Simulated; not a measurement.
Problem. All-electron atom: No in [Rn] 5f14 7s2. Method: scalar-relativistic Kohn-Sham, LDA (Slater exchange, VWN5 correlation), spin-polarised, spherical densities, finite nucleus; Fermi nuclear charge, rms radius 5.9 fm (estimated from 0.836 A^(1/3) + 0.57 fm); hard spherical wall at 12 bohr; computed with a radial shooting solver on a logarithmic mesh with Libxc functionals. Some entries of the table are withheld. Estimate them.

orbital  occ.  eigenvalue (eV)  <r> (bohr)
1s          2        -149830.6     0.01162
2s          2        -29192.73     0.04873
2p          6              (1)     0.04692
3s          2        -7601.670      0.1262
3p          6        -5990.034      0.1329
3d         10        -4807.778      0.1216
4s          2        -2043.783      0.2704
4p          6        -1519.650      0.2961
4d         10        -1069.410      0.3058
4f         14        -619.5947         (2)
5s          2        -472.2040         (3)
5p          6        -302.3977         (4)
5d         10        -146.5784      0.7159
6s          2         -63.9556       1.206
6p          6              (5)       1.566
5f         14          -5.9839         (6)
7s          2          -4.3186       3.709
7p          0          -0.7298       5.528
6d          0          -0.3756       3.898
6f          0           3.1991       7.587

Solution. 
(1) 2p eigenvalue (eV): -23251.44
(2) 4f <r> (bohr): 0.2946
(3) 5s <r> (bohr): 0.5452
(4) 5p <r> (bohr): 0.6209
(5) 6p eigenvalue (eV): -25.8894
(6) 5f <r> (bohr): 1.060

Time and hardware: the run behind this took 0.54 s (wall time) on one thread (processor not recorded).
